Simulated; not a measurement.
A set of 12 reactions (hydrolysis), with CCSD(T)/CBS values in kJ/mol:

```tsv
reaction	ΔE
`F[SiH](Cl)[SiH2]Cl` + H₂O → `O[SiH](F)[SiH2]Cl` + HCl	-4.4
`CC[SiH](N)F` + H₂O → `CC[SiH](O)F` + NH₃	-40.7
`C[N](C)[Ga]([F])[N](C)C` + H₂O → `C[N](C)[Ga]([OH])[F]` + `CNC`	-18.8
`CC(O)([SiH3])Cl` + H₂O → `CC(O)(O)Cl` + SiH₄	26.9
`C=C[SiH2][NH][GeH3]` + H₂O → `O[SiH2][NH][GeH3]` + `C=C`	-100.1
`C[N](C)[Ga]([F])[N](C)C` + H₂O → `C[N](C)[Ga]([OH])[N](C)C` + H–F	36.0
`CC(N)O[SiH3]` + H₂O → `CC(O)O[SiH3]` + NH₃	9.6
`B[SiH](C)OC` + H₂O → `B[SiH](O)OC` + CH₄	-109.1
`CN(C)[Si](O)(O)N(C)C` + H₂O → `CN(C)[Si](O)(O)O` + `CNC`	-39.3
`F[SiH](Cl)[SiH2]Cl` + H₂O → `O[SiH2][SiH](F)Cl` + HCl	12.0
`Cl[Si]1(I)CO1` + H₂O → `O[Si]1(Cl)CO1` + HI	-18.7
`CB[SiH2][SiH2]F` + H₂O → `OB[SiH2][SiH2]F` + CH₄	-140.1
```

Gas-phase electronic energies from the program, PBE0-D4/def2-TZVP geometries. CCSD(T)/CBS is the MP2 limit (def2-TZVPP, def2-QZVPP) plus CCSD(T) − MP2 in def2-TZVPP, frozen cores. This one scheme is used for every species. DFT in def2-TZVPP. B3LYP here is the variant with VWN-RPA as its local correlation; programs differ in this. def2 core potentials past Kr. For Ga, Ge, I outer-core shells are correlated without core-valence functions, which leaves a few kJ/mol of doubt a bond. Scalar relativity is left out up to krypton. Each species was taken in one conformer, which may not be the lowest.

Question: Give the mean, mean absolute and largest difference (level minus CCSD(T)/CBS, kJ/mol) for: r2SCAN-D4, B3LYP-D4, B2PLYP, PBE0, B3LYP, HF/def2-TZVPP, SCS-MP2/def2-TZVPP, CCSD/def2-TZVPP, CCSD(T)/def2-TZVPP, HF/def2-QZVPP, MP2/def2-QZVPP, SCS-MP2/def2-QZVPP, HF/CBS(def2), CCSD/CBS(def2). (An estimate is asked.)

Answer: Computed: 
```csv
level,mean,mean absolute,largest
r2SCAN-D4,-4.6,5.6,-10.8
B3LYP-D4,-3.9,4.9,-9.0
B2PLYP,-7.4,8.5,-13.5
PBE0,-2.5,4.7,-12.6
B3LYP,-9.3,11.0,-18.7
HF/def2-TZVPP,-14.8,17.2,-30.1
SCS-MP2/def2-TZVPP,-5.1,5.4,-9.2
CCSD/def2-TZVPP,-5.6,5.9,-16.0
CCSD(T)/def2-TZVPP,-4.2,4.2,-11.8
HF/def2-QZVPP,-14.6,17.2,-28.9
MP2/def2-QZVPP,0.9,2.0,5.5
SCS-MP2/def2-QZVPP,-2.8,3.1,-6.5
HF/CBS(def2),-14.6,17.2,-29.0
CCSD/CBS(def2),-1.4,2.0,-4.3
```

The largest T1 diagnostic in the set is 0.014, for `OB[SiH2][SiH2]F` (customary mark 0.02).

CCSD(T)/CBS is a level of theory with its own doubt, and the functionals carry their triple-zeta basis error, so these figures describe this set and don't rank the functionals.

Wall-clock times of runs on species here (2 to 23 atoms): PBE0-D4/def2-TZVPP single point (31 runs), 0.15 to 9.6 s each on 2 to 4 threads, plus one NVIDIA H100 GPU for 6 of the runs; B3LYP-D4/def2-TZVPP single point (31 runs), 0.25 to 10 s each on 2 to 4 threads, plus one NVIDIA H100 GPU for 6 of the runs; PBE0-D4/def2-TZVP relaxation (31 runs), 0.65 to 69 s each on 2 to 4 threads, plus one NVIDIA H100 GPU for 6 of the runs; PBE0-D4/def2-TZVP vibrational analysis (21 runs), 0.8 s to 3.8 min each on 2 to 4 threads, plus one NVIDIA H100 GPU for 2 of the runs. They ran on various AMD EPYC, Arm Neoverse and Intel Xeon processors (where recorded). Some hosts and some GPUs were shared with other jobs. The program was a development build.
